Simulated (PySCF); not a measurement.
Order these species by their calculated properties.

Species are written as SMILES; each is one conformer at its optimised geometry, gas phase, non-relativistic unless stated. Electronic properties by PySCF.

Dipoles, sizes and rotational constants follow the conformer. The torsions of the flexible species, by atom-mapped SMILES:
- `[CH3:1][CH:2][O:3]/[CH:4]=[CH:5]\[C:6]([F:7])=[C:8]([F:9])[F:10]`: C1–C2–O3–C4 180°, C2–O3–C4–C5 180°, C4–C5–C6–F7 0°
- `[CH3:1][Si@@H:2]([SiH3:3])[SiH:4][CH2:5][SiH3:6]`: C1–Si2–Si4–C5 -85°, Si2–Si4–C5–Si6 53°
- `[F:1][C:2]([F:3])([F:4])[C:5]1=[CH:6][CH2:7][CH2:8][CH:9][O:10]1`: F1–C2–C5–C6 3°
- `[CH2:1][O:2]/[CH:3]=[C:4](/[CH3:5])[C:6]([F:7])=[C:8]([F:9])[F:10]`: C1–O2–C3–C4 179°, C3–C4–C6–F7 -160°
- `[H]/[N:6]=[CH:5]\[CH2:4][O:3][CH:2][CH3:1]`: C1–C2–O3–C4 -49°, C2–O3–C4–C5 -56°, O3–C4–C5–N6 17°
- `[CH2:1][Si@@H:2]([SiH3:3])[SiH2:4][CH2:5][SiH3:6]`: C1–Si2–Si4–C5 -54°, Si2–Si4–C5–Si6 -173°

(1) Rank by smallest rotational constant, highest first (GFN2-xTB).
A. `[CH2]C1=C(F)C1=O` [radical]
B. `C[CH]O/C=C\C(F)=C(F)F` [radical]
C. `[CH2]O/C=C(/C)C(F)=C(F)F` [radical]
D. `[C@@]12(C[C]2F)C[C@H]1C#C` [radical]
E. `C(/C=N\[H])O[CH]C` [radical]
F. `FC(F)(F)C1=CCC[CH]O1` [radical]
G. `C[Si@@H]([SiH3])[SiH]C[SiH3]` [radical]

(2) Give the two extremes of that set in cm⁻¹.

(3) Rank by isotropic g value, lowest first (unrestricted B3LYP/pcH-1, mean-field spin–orbit at GFN2-xTB geometries).
A. `C#C[C@@H]1C[C@]12C[C]2F` [radical]
B. `C(F)(F)(C1O[CH]CCC=1)F` [radical]
C. `[Si@@H]([SiH2]C[SiH3])([SiH3])[CH2]` [radical]
D. `C[Si@@H]([SiH3])[SiH]C[SiH3]` [radical]
E. `[CH2]O/C=C(/C)C(F)=C(F)F` [radical]

(4) Give the two extremes of that set as shifts from the free-electron value 2.002319.

Results:

(1) E (2.445 GHz), A (2.057 GHz), D (1.086 GHz), F (0.803 GHz), G (0.747 GHz), C (0.691 GHz), B (0.486 GHz).

(2) `C[CH]O/C=C\C(F)=C(F)F` [doublet state]: 0.0162 cm⁻¹; `[H]/N=C\CO[CH]C` [doublet state]: 0.0816 cm⁻¹.

(3) C (2.00266), B (2.00285), E (2.00304), A (2.00383), D (2.00402).

(4) `[CH2][Si@@H]([SiH3])[SiH2]C[SiH3]` [doublet state]: +340 ppm; `C[Si@@H]([SiH3])[SiH]C[SiH3]` [doublet state]: +1700 ppm.

Time and hardware: 8 timed runs behind this (inputs of 8 to 19 atoms) took 16 s to 2.8 min of wall time each (median 86 s), on one thread of various AMD EPYC, Arm Neoverse and Intel Xeon processors. The hosts were shared with other jobs.
